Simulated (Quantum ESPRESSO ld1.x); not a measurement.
The numbers below are computed, except where a source is named.
All-electron atom: Bk+ in [Xe] 4f14 5d10 5f9 6s1.75 6p6 7s1.25 (fractional occupations, a model configuration). Level of theory: scalar-relativistic Kohn-Sham, exchange-only B88, spin-unpolarised, spherical densities, point nucleus (ld1.x of Quantum ESPRESSO 7.5).

X-ray form factor f0, the Fourier transform of the density (f0(0) = 96):

sin(theta)/lambda (1/angstrom),f0 (electrons)
0.05,94.709
0.1,91.387
0.15,87.026
0.2,82.300
0.25,77.564
0.3,73.032
0.4,65.004
0.5,58.408
0.6,52.939
0.8,44.302
1,37.804
1.25,31.569
1.5,26.552
2,19.191

Cost: the run behind this needed 1.4 s of wall time on one thread (processor not recorded).
